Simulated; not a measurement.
Cost and result for the atomization energy of C₃H₅In (9 atoms, 7 bonds).

```xyz
9

C    -0.907    0.913    0.067
C    -0.112   -0.161    0.627
C     0.518   -1.047    1.152
In    1.916   -1.427   -1.279
H    -1.598    1.298    0.823
H    -0.268    1.728   -0.276
H    -1.481    0.561   -0.791
H     1.005   -1.804    1.722
H     0.927   -0.059   -2.046
```

Charge 0, multiplicity 1. Correlated methods include outer-core shells of In, which these sets cover unevenly. In takes the def2 core potential. The bonds changed during the relaxation, so this is another structure than the one it started from. All single points use the PBE0-D4/def2-TZVP geometry. Program: an electronic-structure code. All runs use 2 threads of an Arm Neoverse V2 on a shared host. Times are those of one run each, without the atoms' runs, and a repeat can differ threefold. Electronic energies, without spin–orbit coupling; frozen cores. CCSD(T)/CBS adds CCSD(T) − MP2 in def2-TZVPP to the MP2 limit, and its time is that of the two runs behind it. T1 = 0.015. With those shells the extrapolation isn't a true limit. B3LYP takes the VWN-RPA correlation (the form of Gaussian; ORCA's B3LYP/G). HSE06 is the plane-wave form, built on full-range PBE exchange.

CCSD(T)/CBS is a level of theory with its own doubt, some kJ/mol a heavy atom from the limit and from the frozen cores, so smaller differences don't rank the functionals.

```tsv
level	functions	wall time	atomization (kcal/mol)	difference from CCSD(T)/CBS	per bond
LDA (SPW92)/def2-TZVPP	213	1.4 s	885.3	109.8	15.7
revPBE-D4/def2-TZVPP	213	2.5 s	775.8	0.3	0.1
BLYP-D4/def2-TZVPP	213	2.7 s	777.9	2.4	0.3
PBE-D4/def2-TZVPP (with forces)	213	2.9 s	794.1	18.6	2.7
BHLYP-D4/def2-TZVPP	213	3.3 s	754.1	-21.4	-3.1
HSE06-D4/def2-TZVPP	213	3.4 s	779.4	3.9	0.6
CAM-B3LYP-D4/def2-TZVPP	213	3.7 s	777.3	1.8	0.3
B3LYP-D4/def2-TZVPP (with forces)	213	4.9 s	777.4	1.9	0.3
CCSD(T)/def2-SVP	93	5.5 s	740.4	-35.1	-5.0
PBE-QIDH/def2-TZVPP	213	7 s	770.8	-4.7	-0.7
MP2/def2-QZVPP	403	22 s	778.6	3.1	0.4
CCSD(T)/def2-TZVPP	213	2 min	756.4	-19.1	-2.7
CCSD(T)/CBS(def2)	–	2.4 min	775.5	0.0	0.0
```

Leaving LDA and LC-ωPBE aside and taking each functional with its dispersion term where it has one, the values spread over 40.0 kcal/mol, from BHLYP-D4 to PBE-D4. LDA lies +95.9 kcal/mol from PBE without D4, its usual overbinding. From BLYP to BHLYP (50 % exact exchange), in def2-TZVPP and without D4, the atomization energy moves by −19.8 kcal/mol: exact exchange takes away binding that semilocal exchange gives to molecules. At CCSD(T), def2-SVP lies −35.1 kcal/mol from the extrapolated value and def2-TZVPP −19.0 kcal/mol: correlation converges slowly with the basis, and small sets miss more of it in the bonded molecule than in its fragments.

Spin–orbit coupling would lower the free In atoms strongly, and the atomization energy with them, by more than many differences here.
